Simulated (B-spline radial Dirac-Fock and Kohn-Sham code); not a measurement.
## X-ray emission lines of Bh⁶²⁺

System: the Bh⁶²⁺ ion in the configuration [Kr] 4d9 (predicted ground configuration).

These are calculated numbers from a radial atomic solver; the model is relaxed Dirac-Fock hole states (ΔSCF) with Breit and QED corrections and a finite nucleus. A line energy is the difference of two single-hole energies; the list is a selection of electric-dipole transitions between resolved j subshells. Correlation energy is missing from these numbers.

```
 line  energy (eV)  wavelength (Å)
 Kβ2'     167642.5        0.073958
Kβ2''     166974.9        0.074253
  Kβ1     162435.4        0.076328
  Kβ3     160395.2        0.077299
  Kα1     144398.7        0.085862
  Kα2     136112.8        0.091089
  Lγ3      32572.7         0.38064
  Lγ2      31905.1         0.38860
  Lγ5      30639.7         0.40465
  Lβ3      27365.7         0.45306
  Lβ1      27025.4         0.45877
  Lβ4      25325.5         0.48956
```
